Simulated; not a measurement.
Kinetic energies: the exact non-interacting value of the Kohn-Sham orbitals and orbital-free approximations, in hartree. Species: F2+ [He] 2s2 2p3; Bh [Rn] 5f14 6d5 7s2; In45+ [He] 2s2; Rb+ [Kr]. All-electron calculation, non-relativistic Kohn-Sham, r2SCAN, spin-polarised, spherical densities, point nucleus; meta-GGA in the generalised Kohn-Sham scheme. Program: a radial shooting solver on a logarithmic mesh with Libxc functionals. Every spin shell is full or empty, so the densities are truly spherical. Functionals are evaluated on that one density, not self-consistently.

functional	F2+	Bh	In45+	Rb+
exact	97.6283	36733.7	2924.86	2938.40
Thomas-Fermi	89.153	35197	2595.5	2768.0
von Weizsacker	75.159	11791	2524.5	1350.2
TF + vW/9	97.504	36507	2876.0	2918.0
TF + vW/5	104.18	37555	3100.4	3038.1
LC94	97.831	36752	2877.9	2940.4
revAPBEK	98.478	36800	2900.4	2948.8
PG1	132.51	40814	4115.8	3439.5
DePristo-Kress	97.172	36665	2845.2	2937.0

Run times: 4 timed runs behind this took 0.05 to 0.27 s of wall time each, on one thread (processor not recorded).
